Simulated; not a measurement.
Computed with an electronic-structure code on PBE0-D4/def2-TZVP structures; ΔE is electronic, products minus reactants. CCSD(T)/CBS is the MP2 limit (def2-TZVPP, def2-QZVPP) plus CCSD(T) − MP2 in def2-TZVPP, frozen cores. No spin–orbit coupling; open shells (•) take unrestricted orbitals. Each species was taken in one conformer, which may not be the lowest.

`O[SiH2]C[SiH](O)Cl` → `[CH2][SiH2]O`• + `O[SiH]Cl`•  (homolysis of the C–Si bond)

```
             species  MP2/CBS(def2) energy (Eh)
`O[SiH2]C[SiH](O)Cl`                -1230.63343
     `[CH2][SiH2]O`•                 -405.24247
         `O[SiH]Cl`•                 -825.22359
```

Question: Work out ΔE.

Answer: ΔE = (-405.24247) + (-825.22359) − (-1230.63343) = 0.16737 Eh = +105.0 kcal/mol. CCSD(T)/CBS gives +101.0 kcal/mol.

Largest T1 diagnostic among the species: 0.014.

From PBE to PBE0 (25 % exact exchange), in def2-TZVPP and without D4, ΔE moves by +1.8 kcal/mol. In def2-TZVPP, CCSD(T) changes the Hartree–Fock value by +28.6 kcal/mol (the triples alone add +2.6 kcal/mol) and MP2 changes it by +32.7 kcal/mol; breaking electron pairs costs correlation energy, which Hartree–Fock lacks.

Wall times of runs on species here: PBE0-D4/def2-TZVP vibrational analysis (2 runs), 42 to 63 s each. They ran on 2 threads (processor not recorded). Development build of the program.
